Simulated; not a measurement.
Results of a calculation; reference values are marked as such.
All-electron atom: No60+ in [Kr] 4d6 (the NIST ground configuration). Level of theory: non-relativistic Kohn-Sham, LDA (Slater exchange, Perdew-Wang correlation), spin-unpolarised, spherical densities, point nucleus; relativity is left out, which matters for an element this heavy (a radial shooting solver on a logarithmic mesh with Libxc functionals).

Radial electron density D(r) = 4 pi r^2 rho(r):

```
   r/bohr * D(r) (the largest magnitude, 192, reaches the edge; | marks zero)
 0.001624 |    *
 0.001831 |     *
 0.002064 |       *
 0.002327 |        *
 0.002624 |          *
 0.002958 |            *
 0.003336 |               *
 0.003761 |                 *
  0.00424 |                    *
 0.004743 |                       *
 0.005348 |                          *
 0.006029 |                             *
 0.006798 |                               *
 0.007665 |                                  *
 0.008642 |                                    *
 0.009744 |                                     *
  0.01099 |                                     *
  0.01239 |                                     *
  0.01397 |                                    *
  0.01575 |                                   *
  0.01775 |                                   *
  0.02002 |                                   *
  0.02239 |                                    *
  0.02525 |                                      *
  0.02846 |                                          *
  0.03209 |                                              *
  0.03618 |                                                  *
   0.0408 |                                                     *
    0.046 |                                                      *
  0.05186 |                                                     *
  0.05848 |                                                  *
  0.06593 |                                               *
  0.07434 |                                             *
  0.08382 |                                              *
   0.0945 |                                                *
   0.1057 |                                                  *
   0.1192 |                                                 *
   0.1344 |                                           *
   0.1515 |                                   *
   0.1708 |                          *
   0.1926 |                     *
   0.2172 |                    *
   0.2448 |                     *
   0.2761 |                     *
   0.3113 |                  *
   0.3509 |            *
   0.3957 |       *
   0.4426 |   *
    0.499 |*
   0.5626 *
   0.6344 *
   0.7153 *
   0.8064 *
   0.9093 *
```

D(r) has 4 maxima, at r = 0.0112, 0.0453, 0.108, 0.261 bohr, and minima at 0.0186, 0.0755, 0.214 bohr, inside which lie 1.89, 11.50, 29.42 electrons.

Cost: the calculation behind this took 0.06 s on one thread (processor not recorded).
